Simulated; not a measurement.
Program: an electronic-structure code.

Input:

```yaml
crystal:
  periodic: [false, false, false]
  atoms:
    - { symbol: Ga, position_ang: [0.034401, -0.324021, 0.121858] }
    - { symbol: "N", position_ang: [-0.00234, -0.049574, 1.945263] }
    - { symbol: H, position_ang: [-0.800842, -0.302145, 2.498234] }
    - { symbol: H, position_ang: [0.830384, -0.110074, 2.502119] }
    - { symbol: H, position_ang: [1.433015, -0.253625, -0.577446] }
    - { symbol: H, position_ang: [-1.338896, -0.581432, -0.583604] }
    - { symbol: Cl, position_ang: [-0.392964, 3.24575, 1.392685] }
    - { symbol: H, position_ang: [-0.251157, 2.048122, 1.845092] }
basis:
  gaussian: { orbitals: def2-SVP }
hamiltonian:
  xc: hf
neb:
  order_check: false
  images: 5
  f_tol: 0.05
  max_iterations: 8
  initial_path: linear
  final_atoms:
    - { symbol: H, position_ang: [-0.17926393, 1.10910242, 2.57259122] }
    - { symbol: Cl, position_ang: [-0.29838367, 2.69715593, 0.15686037] }
    - { symbol: H, position_ang: [-1.37679576, -0.2710717, -0.39033237] }
    - { symbol: H, position_ang: [1.39267839, 0.02710321, -0.37942818] }
    - { symbol: H, position_ang: [0.84128924, -0.1618863, 2.50548814] }
    - { symbol: H, position_ang: [-0.77192619, -0.40970606, 2.4933101] }
    - { symbol: "N", position_ang: [-0.03693283, 0.19666487, 2.16591291] }
    - { symbol: Ga, position_ang: [-0.05906425, 0.48563864, 0.0197988] }
```

Command:

```bash
$ dft run input.yaml --threads 1 --pin off --max-ram 2048MiB --backend cpu --events-out ev --progress --plain --runs-dir out
```

Question: What does the program answer?

Answer: The input was rejected before any iteration.

```
Error: 4 input errors — fix all and re-run
  1. invalid value for `neb.final_atoms`: atom 0 is H but atom 0 of crystal.atoms is Ga — the final endpoint must list the same atoms in the same order
  2. invalid value for `neb.final_atoms`: atom 1 is Cl but atom 1 of crystal.atoms is N — the final endpoint must list the same atoms in the same order
  3. invalid value for `neb.final_atoms`: atom 6 is N but atom 6 of crystal.atoms is Cl — the final endpoint must list the same atoms in the same order
  4. invalid value for `neb.final_atoms`: atom 7 is Ga but atom 7 of crystal.atoms is H — the final endpoint must list the same atoms in the same order
```

Time and hardware: the run behind this (8 atoms in its input) lasted 0.02 s of wall time on one thread of Arm Neoverse V2. The host was shared, and the program was a development build.
